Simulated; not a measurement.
Results of a calculation; reference values are marked as such.
Removal energies from the plutonium ion Pu10+, [Hg] 6p4, by Delta-SCF beside the eigenvalue of the level emptied. Level of theory: scalar-relativistic Kohn-Sham, BLYP, spin-polarised, spherical densities, finite nucleus; Fermi nuclear charge, rms radius of each element as measured or else 0.836 A^(1/3) + 0.57 fm (a radial shooting solver on a logarithmic mesh with Libxc functionals). Open shells are filled with parallel spins first.

| removed from | final configuration | Delta-SCF (eV) | -eigenvalue (eV) |
|---|---|---|---|
| 6p | [Hg] 6p3 | 157.28 | 149.99 |
| 6s | [Xe] 4f14 5d10 6s1 6p4 | 194.18 | 185.90 |
| 5d | [Xe] 4f14 5d9 6s2 6p4 | 273.46 | 261.43 |
| 5p | [Kr] 4d10 4f14 5s2 5p5 5d10 6s2 6p4 | 394.72 | 381.62 |

Cost: 5 timed runs behind this needed 0.3 to 0.34 s of wall time each (median 0.31 s), on one thread (processor not recorded).
